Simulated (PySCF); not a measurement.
Ga(SbMe3)Cl3, C₃H₉Cl₃GaSb.
Cartesian coordinates in Å at the PBE0-D3(BJ)/def2-SVP level; atoms count from 1:
```xyz
17
C3H9Cl3GaSb angstrom
Ga    -0.0425   -0.0178   -2.6859
Sb     0.0713   -0.0057   -0.0173
C      1.1666    1.5553    0.9424
C     -1.8791    0.2183    0.8155
C      0.7996   -1.7595    0.9579
H      1.0773    1.4637    2.0334
H      0.7629    2.5220    0.6121
H      2.2217    1.4869    0.6448
H     -2.3065    1.1576    0.4390
H     -2.5020   -0.6186    0.4716
H     -1.8338    0.2323    1.9128
H      0.2175   -2.6210    0.6034
H      1.8549   -1.9064    0.6915
H      0.6979   -1.6575    2.0468
Cl     2.0010   -0.0223   -3.3965
Cl    -1.1615    1.8183   -3.0076
Cl    -1.1737   -1.8462   -3.0035
```

Theory: TDDFT CAM-B3LYP/def2-SVPD, vertical, gas phase, core orbitals frozen in the response, def2 core potentials past Kr (PySCF 2.14.0, density-fitted response routines). Spin–orbit coupling is left out.

Each state is given a Gaussian of 0.5 eV full width at half maximum, with ε(max) = 2.175×10⁸ f / Δν̃ (Δν̃ the width in cm⁻¹). The cross-section is σ = 3.8235×10⁻²¹ ε cm², given in Mb (10⁻¹⁸ cm²). The width is an assumption, not a result. The curve ends short of the highest state used, and states not computed would add to its high-energy end.

(E (eV), σ (Mb)): (5.53, 0.17), (5.58, 0.37), (5.63, 0.78), (5.67, 1.37), (5.72, 2.63), (5.77, 4.78), (5.82, 8.22), (5.87, 13.38), (5.92, 20.64), (5.96, 28.09), (6.01, 39.34), (6.06, 52.26), (6.11, 65.86), (6.16, 78.81), (6.21, 89.60), (6.26, 96.87), (6.30, 99.52), (6.35, 98.60), (6.40, 93.29), (6.45, 84.56), (6.50, 73.77), (6.55, 62.48), (6.59, 54.04), (6.64, 45.19), (6.69, 38.92), (6.74, 35.48), (6.79, 34.68), (6.84, 35.91), (6.88, 37.79), (6.93, 40.43), (6.98, 42.50), (7.03, 43.26), (7.08, 42.27), (7.13, 39.46), (7.17, 36.09), (7.22, 30.90)

Question: Where are the band maxima, and which computed states make them?

Answer: 196 nm (6.31 eV), ε about 26000, made up of S1 (82%); 176 nm (7.03 eV), ε about 11000, made up of S5 (12%), S6 (17%), S8 (30%) and S9 (34%) (ε in L mol⁻¹ cm⁻¹; maxima over ε = 5, shares over 10%). The states used: S1 6.28 eV (f 0.404); S2 6.46 eV (f 0.061); S3 6.49 eV (f 0.052); S4 6.62 eV (f 0.0000); S5 6.94 eV (f 0.027); S6 6.95 eV (f 0.039); S7 7.06 eV (f 0.011); S8 7.08 eV (f 0.065); S9 7.08 eV (f 0.073); S10 7.56 eV (f 0.0022); S11 7.59 eV (f 0.0017); S12 7.67 eV (f 0.0022); S13 7.76 eV (f 0.0003); S14 7.78 eV (f 0.0053); S15 7.82 eV (f 0.0014).

Question: On this curve, what absorbance would a 10⁻⁵ mol/L sample give at 193 nm over a 1 cm path?

Answer: 193 nm is 6.424 eV, where ε is about 23000 L mol⁻¹ cm⁻¹, so A = ε c l ≈ 0.23 (Beer–Lambert, with the gas-phase spectrum and the assumed width).

Question: Coming from long wavelengths, where does ε first pass 100 L mol⁻¹ cm⁻¹?

Answer: At about 222 nm (5.58 eV), 0.70 eV below S1.

Question: What would ε be at 6.31 eV, the highest of these maxima, with half the width (0.25 eV)?

Answer: About 45400 L mol⁻¹ cm⁻¹ against 26100, a factor of about 1.7; a lone state at its own centre would give exactly 2.

Hardware: an Intel Xeon at 2.50 GHz with one thread, no GPU, shared host with 64 logical CPUs at a one-minute load of 59. Cost: 6.1 min wall (with the writing of density and orbital grids), 1.8 GiB resident at most.
